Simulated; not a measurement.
H3B2O, SMILES `B[B-]O` (charge -1, multiplicity 3).

Cartesian coordinates (Å):
```xyz
6

B     -0.9570     0.1701     0.1058
B      0.5781     0.6247     0.4030
O      1.7924     0.0676     0.0499
H     -1.1231    -0.8533    -0.5513
H     -1.9574     0.7392     0.4670
H      1.6670    -0.7484    -0.4744
```
Charge -1, spin multiplicity 3.

**Question.** Give the CASSCF energy and the corrected energy for SC-NEVPT2@CASSCF(2e,2o)/aug-cc-pVTZ // B3LYP-D3(BJ)/def2-TZVPD.

**Answer.** 
A triplet in a (2e,2o) space is a single configuration with both active orbitals singly occupied, so the CASSCF energy equals the ROHF energy, -125.9757 Ha. The corrected energy is -126.4257 Ha.
